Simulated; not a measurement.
Results at the PBE0-D4/def2-TZVP geometry: size of the dipole moment (PBE/def2-TZVPP) 1.58 D; LUMO energy (PBE0/def2-TZVPP) -1.16 eV; HOMO–LUMO gap (PBE/def2-TZVPP) 4.60 eV.

Each molecule was computed in one conformer, which needn't be the lowest.

Task: Which molecule gave them?
A. `O[SiH2][SiH2][SiH2]Cl`
B. `CN1C[AsH]1`
C. `FB[CH2][GeH3]`
D. `O[SiH2][SiH]([SiH3])Cl`

Result: A. The others give `FB[CH2][GeH3]`: 1.40, -0.69, 5.65; `O[SiH2][SiH]([SiH3])Cl`: 0.76, -1.24, 4.46; `CN1C[AsH]1`: 1.14, -0.42, 4.10.

Wall-clock time of a run on species here: PBE0-D4/def2-TZVP vibrational analysis, 2.4 min. It ran on 4 threads of virtual AMD Turin. Shared host; development build.
